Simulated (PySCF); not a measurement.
difluorosilyl(difluoro)silane (F4H2Si2), SMILES F[SiH](F)[SiH](F)F. Atoms are numbered in the order given.

```xyz
8

Si    -1.1101     0.3730     0.0000
F     -1.8407    -0.2478     1.3050
F     -1.8407    -0.2478    -1.3050
Si     1.1101    -0.3730     0.0000
F      1.8407     0.2478    -1.3050
F      1.8407     0.2478     1.3050
H     -1.3085     1.8438     0.0000
H      1.3085    -1.8438     0.0000
```
Charge 0, spin multiplicity 1.

Geometry: r2SCAN-D4/def2-SVP. The values are those of a single conformer.

Level of theory: PySCF with M06-2X/def2-TZVP.

Atomic charges (e):

| atom | Löwdin | Mulliken | IAO | meta-Löwdin |
|---|---|---|---|---|
| Si1 | 0.05 | 0.66 | … | 1.12 |
| F2 | -0.01 | -0.33 | … | -0.51 |
| F3 | -0.01 | -0.33 | … | -0.51 |
| Si4 | 0.05 | 0.66 | … | 1.12 |
| F5 | -0.01 | -0.33 | … | -0.51 |
| F6 | -0.01 | -0.33 | … | -0.51 |
| H7 | -0.04 | -0.01 | … | -0.10 |
| H8 | -0.04 | -0.01 | … | -0.10 |

Problem. Some entries are withheld; supply them. (An estimate is asked for; the answer gives what the named calculation found.)

Solution. 
- Si1, IAO: 1.24
- F2, IAO: -0.55
- F3, IAO: -0.55
- Si4, IAO: 1.24
- F5, IAO: -0.55
- F6, IAO: -0.55
- H7, IAO: -0.15
- H8, IAO: -0.15

Computed Mayer and Wiberg (Löwdin basis) orders of the bonds:
```
bond     Mayer  Wiberg
-------  -----  ------
Si1–F2    1.07    1.71
Si1–F3    1.07    1.71
Si1–Si4   0.92    1.02
Si4–F5    1.07    1.71
Si4–F6    1.07    1.71
Si1–H7    0.94    0.94
Si4–H8    0.94    0.94
```
